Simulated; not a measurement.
Computed with an electronic-structure code on PBE0-D4/def2-TZVP structures; ΔE is electronic, products minus reactants. CCSD(T)/CBS adds triple-zeta CCSD(T) − MP2 to the extrapolated MP2 energy (def2 sets, frozen cores). DFT in def2-TZVPP. B3LYP here is the variant with VWN-RPA as its local correlation; programs differ in this. HSE06 is defined as in plane-wave codes. For As outer-core shells are correlated without core-valence functions, which leaves a few kJ/mol of doubt a bond. Scalar relativity is left out up to krypton. One conformer a species, not always the lowest.

`[SiH3][AsH][SiH3]` + `CCN` → `CCN[SiH3]` + `[SiH3][AsH2]`  (cleavage of the Si–As bond)

`[SiH3][AsH][SiH3]`:

Cartesian coordinates in Å:
```
Si 0.122 -0.605 -1.612
As -0.321 -1.336 0.588
Si -0.356 0.860 1.454
H -1.131 -0.016 -2.151
H 0.502 -1.777 -2.442
H 1.204 0.412 -1.685
H 1.158 -1.517 0.905
H -1.630 1.492 1.022
H -0.328 0.793 2.938
H 0.781 1.694 0.983
```

`CCN`:

Z-matrix (Å, degrees):
```
C
C 1 1.521
H 1 1.094 2 110.9
H 1 1.094 2 111.5 3 120.1
H 1 1.094 2 110.9 3 -119.7
N 2 1.454 1 115.8 3 59.8
H 2 1.095 1 109.6 3 -178.0
H 2 1.095 1 109.6 3 -62.3
H 6 1.013 2 110.3 1 -58.7
H 6 1.013 2 110.3 1 58.7
```

`CCN[SiH3]`:

Z-matrix (Å, degrees):
```
C
C 1 1.516
H 1 1.092 2 110.6
H 1 1.093 2 111.0 3 120.8
H 1 1.094 2 110.8 3 -119.6
N 2 1.449 1 111.9 3 58.7
H 2 1.096 1 109.3 3 -60.7
H 2 1.100 1 109.4 3 -176.5
Si 6 1.715 2 123.6 1 -150.6
H 6 1.009 2 113.3 1 55.1
H 9 1.488 6 108.6 2 54.2
H 9 1.496 6 115.4 2 -65.4
H 9 1.486 6 107.4 2 174.2
```

`[SiH3][AsH2]`:

Z-matrix (Å, degrees):
```
Si
As 1 2.365
H 1 1.486 2 113.4
H 1 1.486 2 108.2 3 -121.1
H 1 1.486 2 108.2 3 121.1
H 2 1.523 1 92.0 3 -46.4
H 2 1.523 1 92.0 3 45.8
```

```tsv
level	ΔE (kJ/mol)	difference from CCSD(T)/CBS
LDA (SPW92)	-4.6	2.2
PBE-D4	3.4	10.2
PBE0-D4	0.8	7.6
B3LYP-D4	-10.3	-3.5
r2SCAN0-D4	-5.3	1.5
HSE06-D4	1.1	7.9
B2PLYP	-12.3	-5.5
r2SCAN0	-5.6	1.2
HSE06	-0.4	6.4
BHLYP	-17.5	-10.7
HF/def2-SVP	-20.2	-13.4
CCSD(T)/def2-SVP	-11.6	-4.8
CCSD/def2-TZVPP	-11.3	-4.5
HF/def2-QZVPP	-24.5	-17.7
MP2/def2-QZVPP	-7.5	-0.7
SCS-MP2/def2-QZVPP	-12.6	-5.8
CCSD(T)/CBS	-6.8	0
```

Largest T1 diagnostic among the species: 0.012.

From BLYP to BHLYP (50 % exact exchange), in def2-TZVPP and without D4, ΔE moves by −5.9 kJ/mol. In def2-TZVPP, CCSD(T) changes the Hartree–Fock value by +14.2 kJ/mol (the triples alone add +2.6 kJ/mol) and MP2 changes it by +14.8 kJ/mol. At CCSD(T), def2-SVP lies −4.8 kJ/mol from the extrapolated value and def2-TZVPP −1.9 kJ/mol.

CCSD(T)/CBS has its own doubt, a few kJ/mol and more with outer-core shells, so smaller differences from it don't rank the levels.

Wall-clock times of runs on species here (7 to 13 atoms): PBE-D4/def2-TZVPP single point (4 runs), 1.1 to 9.5 s each; PBE0-D4/def2-TZVPP single point (4 runs), 1.2 to 10 s each; B3LYP-D4/def2-TZVPP single point (4 runs), 1.6 to 15 s each; PBE0-D4/def2-TZVP relaxation (4 runs), 5.5 s to 1.7 min each; MP2/def2-QZVPP single point (4 runs), 6.5 to 50 s each; PBE0-D4/def2-TZVP vibrational analysis (4 runs), 34 s to 5 min each. They ran on 2 to 4 threads of various AMD EPYC and Arm Neoverse processors (where recorded). Some hosts were shared, so the times are rough. The program was a development build.
